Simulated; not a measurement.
System: N2O2 (charge 0, singlet). 
Geometry from a B3LYP-D3(BJ)/def2-TZVP optimisation:
```xyz
4

N     -0.9993    -0.5840     0.0148
N      0.9802    -0.6155     0.0156
O     -1.2018     0.5440    -0.0138
O      1.2185     0.5056    -0.0128
```
Charge 0, spin multiplicity 1.

Wanted: atomisation energy (electronic, to ground-state atoms), in kJ/mol. Cores are frozen in the correlated levels unless marked. Open shells are spin-unrestricted. Spin-orbit coupling is left out. Non-relativistic. The coupled-cluster limit lacks core correlation, which all-electron functionals hold. CBS(X,Y): correlation extrapolated as X^-3; Hartree-Fock from the larger set.

| level | program | atomisation energy (kJ/mol) |
|---|---|---|
| r2SCAN-D4/def2-TZVPD | unnamed code + dftd4 | 1288.5 |
| HSE06-D4/def2-TZVPD | unnamed code + dftd4 | 1275.8 |
| CAM-B3LYP-D3(BJ)/def2-TZVPD | unnamed code + dftd3 | 1267.4 |
| wB97X-V/def2-TZVPD | unnamed code | 1279.1 |
| MP2/aug-cc-pVTZ | unnamed code | 1315.2 |
| MP2/cc-pVTZ | unnamed code | 1290.9 |
| RI-MP2/CBS(cc-pVTZ,cc-pVQZ) | unnamed code | 1375.7 |
| CCSD/CBS(cc-pVTZ,cc-pVQZ) | unnamed code | 1147.3 |
| CCSD(T)/aug-cc-pVTZ | unnamed code | 1211.4 |
| CCSD(T)/CBS(cc-pVTZ,cc-pVQZ) | unnamed code | 1268.8 |

The Hartree-Fock reference is unstable (checked in the largest basis), which strains HF and MP2.
